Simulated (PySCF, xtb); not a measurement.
Al(H)2(Me)(SH2) (CH7AlS), SMILES S.[CH3][AlH2] (of its parts, which are bonded in the computed structure), neutral, multiplicity 1.

GFN2-xTB run with xtb 6.7.1 at its own geometry gives an orbital gap of 3.82 eV and a dipole moment of 3.54 D.

Geometry optimised at B3LYP-D3(BJ)/def2-SVP.

Q: What does CAM-B3LYP/def2-TZVPD (PySCF) give? (Estimate from the structure and the level; the computed values follow.)

A: gap 8.84 eV (levels -8.90 and -0.06 eV), dipole 3.41 D.
